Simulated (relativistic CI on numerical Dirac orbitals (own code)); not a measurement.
## Calculated levels, Rf LXXXV

Method of calculation: Dirac-Coulomb-Breit CI, orbitals from a KLI potential per configuration, model QED, unscaled Slater integrals (own radial code, finite nucleus).

Configurations in the expansion (outside the closed core [Ne]): 3s2.3p6.3d2, 3s2.3p5.3d3, 3s.3p6.3d3, 3s2.3p6.3d.4s, 3s2.3p6.3d.4p, 3s2.3p6.3d.4d, 3s2.3p5.3d2.4s, 3s2.3p6.3d.4f, 3s2.3p5.3d2.4p, 3s2.3p6.4s2, 3s2.3p5.3d2.4d, 3s2.3p6.4s.4p, 3s.3p6.3d2.4s, 3s2.3p6.3d.5s, 3s2.3p6.3d.5p, 3s2.3p6.4p.4d, 3s.3p6.3d2.4p, 3s2.3p6.3d.5d, 3s2.3p6.3d.5f, 3s2.3p6.3d.5g, 3s2.3p6.3d.6p, 3s2.3p6.3d.6f, 3p6.3d4, 3p5.3d5, 3p5.3d4.4s, 3s2.3p6.4s.4d, 3s2.3p5.4s2.4d, 3s2.3p6.4p2, 3s2.3p5.4s.4p2, 3p6.3d3.4s, 3p5.3d3.4s2, 3s.3p6.3d.4s2, 3s.3p6.4s2.4p, 3s.3p6.4s2.4d. Double excitations out of closed p, d and f shells are left out; levels of such configurations are missing from the list, as are those of other unlisted configurations, and high levels can miss mixing partners. These lack a partner that the ground configuration has and come out too high: 3s2.3p5.3d2.4p, 3s2.3p5.3d2.4d.

The lowest level is 3s2.3p6.3d2 3F_2, with 69 % of that term; Hund's rules for 3s2.3p6.3d2 give 3F with J = 2, in agreement.

| No. | Configuration | Term | J | E (10³ cm⁻¹) | % | Landé g | Lifetime (s) |
| --- | --- | --- | --- | --- | --- | --- | --- |
| 1 | 3s2.3p6.3d2 | 3F | 2 | 0.0 | 69 | 0.762 |  |
| 2 | 3s2.3p6.3d2 | 3P | 0 | 323.1 | 63 |  | 1.87e-02 |
| 3 | 3s2.3p6.3d2 | 3F | 3 | 2924.4 | 100 | 1.057 | 2.32e-09 |
| 4 | 3s2.3p6.3d2 | 3P | 2 | 3056.0 | 50 | 1.144 | 5.09e-09 |
| 5 | 3s2.3p6.3d2 | 1G | 4 | 3092.6 | 77 | 1.030 | 4.85e-06 |
| 6 | 3s2.3p6.3d2 | 3P | 1 | 3133.8 | 100 | 1.476 | 3.65e-09 |
| 7 | 3s2.3p5.3d3 | 3D° | 2 | 3496.8 | 28 | 1.052 | 3.17e-11 |
| 8 | 3s2.3p5.3d3 | 3P° | 1 | 3593.4 | 25 | 1.025 | 1.74e-11 |
| 9 | 3s2.3p5.3d3 | 3F° | 3 | 3615.1 | 26 | 1.038 | 6.53e-11 |
| 10 | 3s2.3p5.3d3 | 3P° | 0 | 3620.9 | 52 |  | 1.70e-06 |
| 11 | 3s2.3p6.3d2 | 3F | 4 | 5945.7 | 77 | 1.167 | 1.81e-09 |
| 12 | 3s2.3p6.3d2 | 1D | 2 | 6068.2 | 48 | 1.180 | 1.77e-09 |
| 13 | 3s2.3p5.3d3 | 5F° | 3 | 6294.3 | 38 | 1.231 | 3.94e-11 |
| 14 | 3s2.3p5.3d3 | 5G° | 4 | 6359.6 | 33 | 1.161 | 8.35e-11 |
| 15 | 3s2.3p6.3d2 | 1S | 0 | 6376.7 | 63 |  | 1.53e-09 |
| 16 | 3s2.3p5.3d3 | 3P° | 2 | 6386.6 | 22 | 1.349 | 4.96e-11 |
| 17 | 3s2.3p5.3d3 | 3H° | 6 | 6429.9 | 41 | 1.079 | 2.94e-02 |
| 18 | 3s2.3p5.3d3 | 5D° | 2 | 6441.9 | 39 | 1.205 | 1.29e-11 |
| 19 | 3s2.3p5.3d3 | 3G° | 5 | 6447.7 | 34 | 1.110 | 3.80e-11 |
| 20 | 3s2.3p5.3d3 | 5D° | 1 | 6451.0 | 39 | 0.982 | 1.67e-11 |
| 21 | 3s2.3p5.3d3 | 3G° | 3 | 6474.9 | 42 | 1.037 | 3.87e-11 |
| 22 | 3s2.3p5.3d3 | 3F° | 4 | 6476.2 | 26 | 1.026 | 3.50e-11 |
| 23 | 3s2.3p5.3d3 | 5D° | 0 | 6480.7 | 42 |  | 3.48e-11 |
| 24 | 3s2.3p5.3d3 | 3G° | 4 | 6552.5 | 37 | 1.072 | 9.95e-11 |
| 25 | 3s2.3p5.3d3 | 3D° | 2 | 6586.4 | 34 | 1.191 | 3.20e-11 |
| 26 | 3s2.3p5.3d3 | 3S° | 1 | 6602.7 | 31 | 1.616 | 1.14e-11 |
| 27 | 3s2.3p5.3d3 | 3G° | 3 | 6612.1 | 27 | 1.099 | 1.96e-11 |
| 28 | 3s2.3p5.3d3 | 1H° | 5 | 6641.7 | 33 | 1.043 | 8.75e-11 |
| 29 | 3s2.3p5.3d3 | 3F° | 4 | 6832.7 | 48 | 1.187 | 7.89e-11 |
| 30 | 3s2.3p5.3d3 | 3P° | 2 | 6887.7 | 26 | 1.134 | 1.14e-12 |
| 31 | 3s2.3p5.3d3 | 3G° | 3 | 6976.9 | 50 | 0.902 | 1.77e-13 |
| 32 | 3s2.3p5.3d3 | 3D° | 1 | 6982.0 | 47 | 0.697 | 1.67e-13 |
| 33 | 3s2.3p5.3d3 | 3F° | 2 | 7009.3 | 46 | 0.868 | 1.80e-13 |
| 34 | 3s2.3p5.3d3 | 3D° | 3 | 7030.8 | 42 | 1.166 | 1.20e-12 |
| 35 | 3s2.3p5.3d3 | 3D° | 1 | 7343.2 | 34 | 1.001 | 1.47e-13 |
| 36 | 3s2.3p5.3d3 | 5F° | 4 | 9232.6 | 35 | 1.231 | 1.01e-10 |
| 37 | 3s2.3p5.3d3 | 5G° | 5 | 9279.2 | 51 | 1.199 | 2.37e-11 |
| 38 | 3s2.3p5.3d3 | 5G° | 6 | 9316.7 | 47 | 1.159 | 2.30e-09 |
| 39 | 3s2.3p5.3d3 | 3D° | 2 | 9329.8 | 31 | 1.151 | 4.46e-11 |
| 40 | 3s2.3p5.3d3 | 3I° | 7 | 9386.7 | 100 | 1.116 | 6.39e-09 |
| 41 | 3s2.3p5.3d3 | 3G° | 5 | 9423.6 | 37 | 1.136 | 3.71e-11 |
| 42 | 3s2.3p5.3d3 | 3G° | 3 | 9433.2 | 24 | 1.135 | 3.25e-12 |
| 43 | 3s2.3p5.3d3 | 3F° | 4 | 9436.1 | 29 | 1.194 | 9.60e-12 |
| 44 | 3s2.3p5.3d3 | 3P° | 1 | 9448.1 | 60 | 1.478 | 1.88e-11 |
| 45 | 3s2.3p5.3d3 | 3D° | 2 | 9455.7 | 32 | 1.371 | 2.42e-12 |

Energies count from the lowest computed level; ° marks odd parity; lifetimes are radiative, by E1, M1, E2, M2, E3 decay to levels of this space only.

The mean weight of the leading LS term, summed over parents, in these 45 levels is 45 %, and that of the leading jj configuration (from the same eigenvectors) 100 %, so jj coupling describes them better and the LS labels are nominal.

At this charge energies of transitions that change n are usually good to better than 1 %, and those within a shell (Δn = 0) to a few per cent.

LS names give the leading component of a level, which can be under half, so a name can repeat, a term be missing and a line seem to break the LS rules.

The calculation behind this took 4.2 s on one thread of Arm Neoverse V1. The host was shared, so the time is rough.
